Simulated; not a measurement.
## Abstraction of Cl: MgCl2 + CH7Si2 → MgCl + CH7ClSi2

Species: MgCl2 `[Cl][Mg][Cl]`, singlet; CH7Si2 `[SiH2]C[SiH3]`, doublet; MgCl, doublet; CH7ClSi2 `[SiH3]C[SiH2]Cl`, singlet. A radical takes Cl: the energy is the difference in strength between the Mg–Cl bond broken and the Si–Cl bond made.

Shapes, held fixed at every level: PBE0-D4/def2-TZVP. Flexible molecules stand in one conformer, not always the lowest. Programs: an electronic-structure code. The zero-point and thermal change to 298 K, harmonic and unscaled (PBE0-D4/def2-TZVP), is +4.3 kJ/mol.

```json
{"level": "HF/def2-SVP", "kind": "Hartree–Fock", "ΔH(298 K) (kJ/mol)": "+8.8", "less CCSD(T)/def2-TZVPP": "+20.1", "core time (sum over the molecules)": "–"}
{"level": "PBE-D4/def2-TZVPP", "kind": "GGA", "ΔH(298 K) (kJ/mol)": "-13.0", "less CCSD(T)/def2-TZVPP": "-1.7", "core time (sum over the molecules)": "31 s"}
{"level": "r2SCAN-D4/def2-TZVPP", "kind": "meta-GGA", "ΔH(298 K) (kJ/mol)": "-4.5", "less CCSD(T)/def2-TZVPP": "+6.8", "core time (sum over the molecules)": "65 s"}
{"level": "BHLYP-D4/def2-TZVPP", "kind": "global hybrid", "ΔH(298 K) (kJ/mol)": "-10.1", "less CCSD(T)/def2-TZVPP": "+1.2", "core time (sum over the molecules)": "42 s"}
{"level": "r2SCAN0-D4/def2-TZVPP", "kind": "global hybrid", "ΔH(298 K) (kJ/mol)": "-5.8", "less CCSD(T)/def2-TZVPP": "+5.5", "core time (sum over the molecules)": "66 s"}
{"level": "wB97X-V/def2-TZVPP", "kind": "range-separated hybrid", "ΔH(298 K) (kJ/mol)": "-10.6", "less CCSD(T)/def2-TZVPP": "+0.7", "core time (sum over the molecules)": "1.7 min"}
{"level": "CCSD(T)/def2-SVP", "kind": "coupled cluster or CI", "ΔH(298 K) (kJ/mol)": "+11.1", "less CCSD(T)/def2-TZVPP": "+22.4", "core time (sum over the molecules)": "35 s"}
{"level": "CCSD(T)/def2-TZVPP", "kind": "coupled cluster or CI", "ΔH(298 K) (kJ/mol)": "-11.3", "less CCSD(T)/def2-TZVPP": "0.0", "core time (sum over the molecules)": "19 min"}
```

The highest level, CCSD(T)/def2-TZVPP, gives ΔH(298 K) = -11.3 kJ/mol; the levels span -13.0 to +11.1. They disagree on the sign: 2 of 8 are positive. The column of differences is taken from that level and isn't an error. No measured value is set beside it here. Open shells run unrestricted. Outer-core shells of Mg are correlated, in sets that cover them unevenly. Core time is wall time times threads, on shared x86 and Arm servers, and rough.

Cost: 32 timed runs behind this (inputs of 2 to 11 atoms) needed 0.35 s to 3.5 min of wall time each (median 2.3 s), on 2 to 4 threads of Intel Xeon Platinum 8581C (where recorded). Among them: PBE-D4/def2-TZVPP single point (4 runs), 0.55 to 4.1 s each; CCSD(T)/def2-SVP single point (4 runs), 0.35 to 4.5 s each; r2SCAN-D4/def2-TZVPP single point (4 runs), 1.2 to 8 s each; r2SCAN0-D4/def2-TZVPP single point (4 runs), 1.1 to 8.5 s each; CCSD(T)/def2-TZVPP single point (4 runs), 1.7 s to 2.6 min each; PBE0-D4/def2-TZVP vibrational analysis (4 runs), 5.5 s to 3.5 min each. Each time covers all that its run computed. Some hosts were shared with other jobs. The program was a development build.
